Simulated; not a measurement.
A set of 12 reactions (redistribution), with CCSD(T)/CBS values in kJ/mol:

```tsv
reaction	ΔE
`[Cl][GeH2][SeH]` + `O[SiH]1N=C1Cl` → `[Cl][GeH]([Cl])[SeH]` + `O[SiH]1C=N1`	-106.3
`CC#[C][GeH2][NH2]` + `O[SiH3]` → `[NH2][GeH2][OH]` + `CC#C[SiH3]`	36.7
`C[S][Mg][SH]` + `F[SiH2][SiH](F)F` → `C[S][Mg][F]` + `F[SiH2][SiH](F)S`	30.5
`[CH3][Ge]([F])([F])[F]` + `N[SiH2]O[SiH](N)F` → `[CH3][GeH]([F])[F]` + `N[SiH2]O[Si](N)(F)F`	-86.9
`[CH3][Al]1[CH2]O[SiH2]1` + `[F][Sn][SH]` → `[F][Al]1[CH2]O[SiH2]1` + `[CH3][Sn][SH]`	-62.2
`C[BH][GeH2][F]` + `BC1=CC1` → `[F][GeH2][C]1=CC1` + `BBC`	49.4
`[SiH3]N[SiH2]Br` + `C=[N][GeH2][CH3]` → `C=N[SiH2]N[SiH3]` + `[CH3][GeH2][Br]`	-23.6
`[OH][GeH]([OH])[SiH3]` + `C[O][Sn]([OH])([F])[F]` → `[OH][Sn]([F])([F])[SiH3]` + `C[O][GeH]([OH])[OH]`	-77.3
`O[SiH](F)[O][GeH3]` + `BC(C)Cl` → `B[CH](Cl)[GeH3]` + `CO[SiH](O)F`	115.0
`O=C=[N][InH2]` + `C=[CH][AlH][CH3]` → `C=[CH][InH2]` + `[CH3][AlH][N]=C=O`	-48.6
`N[SiH2]B(F)F` + `OB[CH2][AlH2]` → `N[SiH2]B[CH2][AlH2]` + `OB(F)F`	-37.6
`O[SiH](O)S` + `C[Si](N)(S)Cl` → `N[SiH](O)S` + `C[Si](O)(S)Cl`	-0.5
```

Isolated molecules relaxed with PBE0-D4/def2-TZVP; ΔE leaves out vibrations. CBS: MP2 limit from def2 TZ/QZ plus the TZ coupled-cluster correction, frozen cores. This one scheme is used for every species. DFT in def2-TZVPP. B3LYP here is the variant with VWN-RPA as its local correlation; programs differ in this. Elements past krypton have def2 core potentials. For Br, Ge, In, Mg, Se, Sn outer-core shells are correlated without core-valence functions, which leaves a few kJ/mol of doubt a bond. Scalar relativity is left out up to krypton. Each species was taken in one conformer, which may not be the lowest. Close contacts that the SMILES don't draw, and that count in the energies: Cl···B 2.13 Å in `BC(C)Cl`; H···Al 1.86 Å in `N[SiH2]B[CH2][AlH2]`.

(1) Give the mean, mean absolute and largest difference (level minus CCSD(T)/CBS, kJ/mol) for: PBE-D4, r2SCAN-D4, PBE0-D4, B3LYP-D4, ωB97X-V, PBE, r2SCAN, B3LYP, HF/def2-TZVPP, MP2/def2-TZVPP, CCSD/def2-TZVPP, CCSD(T)/def2-TZVPP, HF/CBS(def2), MP2/CBS(def2). (An estimate is asked.)

The largest T1 diagnostic in the set is 0.017, for `O=C=[N][InH2]` (customary mark 0.02).

CCSD(T)/CBS is a level of theory with its own doubt, and the functionals carry their triple-zeta basis error, so these figures describe this set and don't rank the functionals.

Answers

(1) Computed: 
| level | mean | mean absolute | largest |
| --- | --- | --- | --- |
| PBE-D4 | 1.1 | 7.2 | 15.2 |
| r2SCAN-D4 | 0.2 | 4.9 | -11.2 |
| PBE0-D4 | -0.9 | 4.2 | -9.8 |
| B3LYP-D4 | -0.8 | 4.8 | 9.2 |
| ωB97X-V | 0.2 | 4.4 | 10.2 |
| PBE | 2.0 | 6.7 | 16.6 |
| r2SCAN | 0.3 | 4.8 | 10.3 |
| B3LYP | 0.7 | 6.4 | 19.9 |
| HF/def2-TZVPP | -1.5 | 12.9 | -40.7 |
| MP2/def2-TZVPP | -0.1 | 3.8 | -9.8 |
| CCSD/def2-TZVPP | -0.9 | 4.5 | -10.4 |
| CCSD(T)/def2-TZVPP | 0.0 | 2.8 | -7.0 |
| HF/CBS(def2) | -1.2 | 12.5 | -40.3 |
| MP2/CBS(def2) | -0.1 | 2.6 | 6.5 |

Wall-clock times of runs on species here (4 to 14 atoms): PBE-D4/def2-TZVPP single point (48 runs), 0.55 to 7 s each on 2 to 4 threads, plus one NVIDIA H100 GPU for 2 of the runs; PBE0-D4/def2-TZVPP single point (48 runs), 0.5 to 6 s each on 2 to 4 threads, plus one NVIDIA H100 GPU for 2 of the runs; r2SCAN-D4/def2-TZVPP single point (48 runs), 0.9 to 11 s each on 2 to 4 threads, plus one NVIDIA H100 GPU for 2 of the runs; wB97X-V/def2-TZVPP single point (48 runs), 1.3 to 17 s each on 2 to 4 threads, plus one NVIDIA H100 GPU for 2 of the runs; CCSD(T)/def2-TZVPP single point (48 runs), 2.7 s to 14 min each on 2 to 4 threads, plus one NVIDIA H100 GPU for 5 of the runs; PBE0-D4/def2-TZVP vibrational analysis (36 runs), 10 s to 4.3 min each on 2 to 4 threads, plus one NVIDIA H100 GPU for one of the runs. They ran on various AMD EPYC, Arm Neoverse and Intel Xeon processors (where recorded). Some hosts and some GPUs were shared with other jobs. The program was a development build.
